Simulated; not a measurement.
Values are calculated unless marked as measured or tabulated.
Isoelectronic series with 21 electrons, each ion in its NIST ground configuration. Level of theory: Dirac Kohn-Sham, PBE, spin-unpolarised, spherical densities, finite nucleus; open shells are shared between the two j in proportion to 2j + 1; Fermi nuclear charge, rms radius of each element as measured or else 0.836 A^(1/3) + 0.57 fm (a radial shooting solver on a logarithmic mesh with Libxc functionals). Total energies (hartree) and mean radii <r> (bohr) (* marks an orbital that is empty in some or all of the ions):

| ion | configuration | E (hartree) | 4p3/2* | 4p1/2* | 4s1/2* | 3d5/2 | 3d3/2 | 3p3/2 |
|---|---|---|---|---|---|---|---|---|
| Cf77+ | [Ar] 3d3 | -26006.0931 | 0.2615 | 0.2383 | 0.2455 | 0.1207 | 0.1157 | 0.1360 |
| Md80+ | [Ar] 3d3 | -27987.6557 | 0.2518 | 0.2276 | 0.2347 | 0.1165 | 0.1113 | 0.1311 |
| Rf83+ | [Ar] 3d3 | -30085.3552 | 0.2428 | 0.2175 | 0.2246 | 0.1125 | 0.1073 | 0.1264 |
| Bh86+ | [Ar] 3d3 | -32309.9991 | 0.2343 | 0.2079 | 0.2149 | 0.1089 | 0.1034 | 0.1221 |
| Ds89+ | [Ar] 3d3 | -34671.5733 | 0.2263 | 0.1986 | 0.2057 | 0.1054 | 0.09983 | 0.1180 |

Timing: 5 timed runs behind this needed 0.08 s of wall time each, on one thread (processor not recorded).
